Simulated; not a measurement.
Species: the dysprosium ion Dy4+. Configuration: [Xe] 4f8. All-electron calculation, scalar-relativistic Kohn-Sham, LDA (Slater exchange, Perdew-Wang correlation), spin-polarised, spherical densities, point nucleus; open shells are filled with parallel spins first (spin-orbit coupling, left out, can overturn this in heavy ions). Program: a radial shooting solver on a logarithmic mesh with Libxc functionals.

Unscreened Slater integrals over Kohn-Sham orbitals (cm^-1). They are taken over the spin-up orbitals.

integral,value
"F0(4f,4f)",268710
"F2(4f,4f)",128580
"F4(4f,4f)",80833
"F6(4f,4f)",58196
"F0(4f,5p)",167870
"F2(4f,5p)",57462
"G2(4f,5p)",27884
"G4(4f,5p)",22091
"F0(4f,5s)",186380
"G3(4f,5s)",33024
"F0(5p,5p)",139430
"F2(5p,5p)",75524
"F0(5p,5s)",148080
"G1(5p,5s)",99615
"F0(5s,5s)",159150

Derived for the open shells (J is the average intra-shell exchange parameter used in DFT+U). 4f: F4/F2 = 0.629, F6/F2 = 0.453, J = (286 F2 + 195 F4 + 250 F6)/6435 = 10430 cm^-1.

Run time: the calculation behind this took 0.29 s of wall time on one thread (processor not recorded).
